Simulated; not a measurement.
Geometry (Å), basis def2-TZVPD:
```xyz
3

Sn     0.00825     0.00044    -0.25871
F      0.75150     1.42315     0.74578
F     -0.79732    -1.42562     0.69151
```

Output of a run of the program:

```
WARN dft: RAYON_NUM_THREADS=1 ignored (pool sized by the plan → 1); use --threads N
Functional definition: CAM-B3LYP
integrals: 0.06 GiB planned
858 factors; their error is unknown
integrals: 0.09 GiB planned
234 factors; integrals over basis functions are off by at most 3.9e-5 eV
mean field: 0.73 GiB planned
mean field evaluation 1: about -11238.6506 eV, gradient 7.9e1 eV
mean field evaluation 2: about -11142.5525 eV, gradient 1.8e2 eV
mean field evaluation 4: about -11257.3853 eV, gradient 3.9e0 eV
mean field evaluation 8: about -11257.5115 eV, gradient 1.6e-1 eV
mean field evaluation 16: about -11257.5116 eV, gradient 2.8e-4 eV
mean field -11257.51163502 eV, -413.7059219716 hartree, gradient 1.0e-5 eV, S^2 0.758561; 0 other end points of the search recorded, 0 dependent functions left out
the calculation of the forces begins
reference -11257.51174471 eV, -413.7059260026 hartree; 20, 19 occupied and 116, 117 virtual orbitals, 858 factors
Total energy: -11257.51174471 eV, -413.7059260026 hartree
Atom 0 at     0.008248     0.000444    -0.258712 Å, force    -0.015826    -0.000852     0.496394 eV/Å
Atom 1 at     0.751500     1.423153     0.745781 Å, force    -0.185376    -0.355092    -0.254970 eV/Å
Atom 2 at    -0.797323    -1.425620     0.691511 Å, force     0.201201     0.355944    -0.241424 eV/Å
Dipole moment:     0.021518     0.001159    -0.674950 e Å
```

Question: Write an input that produces this run.

Answer: This is not unique; one that fits is 
Input:
```yaml
crystal:
  periodic: [false, false, false]
  atoms:
    - {symbol: Sn, position_ang: [0.00824810, 0.00044421, -0.25871245]}
    - {symbol: F, position_ang: [0.75150045, 1.42315253, 0.74578065]}
    - {symbol: F, position_ang: [-0.79732324, -1.42562035, 0.69151074]}
basis:
  gaussian:
    orbitals: def2-TZVPD
hamiltonian:
  xc: {name: CAM-B3LYP}
total_charge: 1
magnetization: {spin_polarized: true, initial_magnetization: 1}
output: {forces: true}
```
